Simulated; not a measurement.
Re+, configuration [Xe] 4f14 5d5 6s1.

All-electron calculation, scalar-relativistic Kohn-Sham, PBEsol, spin-unpolarised, spherical densities, finite nucleus; Fermi nuclear charge, rms radius 5.3698 fm. Program: a radial shooting solver on a logarithmic mesh with Libxc functionals.

Energy parts (eV):
total: -454001.58
kinetic: 501467.07
electron-nucleus: -1123225.50
Hartree: 176608.63
exchange-correlation: -8851.77

Orbitals (lengths in bohr, moments of r in powers of bohr; <r^-3> diverges for s and p1/2; r(90%) holds 90 % of the orbital's charge):
orbital	occ.	eigenvalue (eV)	<1/r>	<r^-3>	r(90%)
1s	2	-71618.08	88.69	-	0.0329
2s	2	-12424.82	20.75	-	0.118
2p	6	-10848.29	18.75	20790	0.111
3s	2	-2882.370	7.688	-	0.290
3p	6	-2417.286	7.084	4660	0.296
3d	10	-1888.926	6.689	595.2	0.278
4s	2	-607.3028	3.274	-	0.633
4p	6	-454.6749	2.971	1091	0.681
4d	10	-262.9586	2.648	119.8	0.749
5s	2	-93.0389	1.294	-	1.49
5p	6	-54.8500	1.090	163.3	1.76
4f	14	-50.1304	2.164	20.98	0.955
5d	5	-12.9903	0.7081	8.384	2.91
6s	1	-12.7249	0.4434	-	4.16
6p	0	-6.9340	0.3302	13.17	5.61

The highest occupied level is 6s at -12.725 eV. The electron density at the nucleus is 1.647e+06 e/bohr^3 (large components only). For comparison, the ionisation energy in NIST's Atomic Spectra Database is 16.6 eV (semi-empirical). In exact Kohn-Sham theory the highest level is minus the ionisation energy, but local and semilocal functionals leave it too shallow, through self-interaction and a potential that decays too fast; potentials with the right tail come closer. Summed over all electrons, <r^2> = 53.37 bohr^2, which gives a Langevin (diamagnetic) susceptibility term of -42.3 x 10^-6 cm^3/mol.

Run on one thread of a shared host, so times are rough (Intel(R) Xeon(R) Platinum 8259CL CPU @ 2.50GHz): 0.29 s of CPU time, 0.29 s wall, 15 iterations on 2398 mesh points.

Beside tabulated values, note that spin-unpolarised runs miss the spin-polarisation part of the exchange energy of open shells.
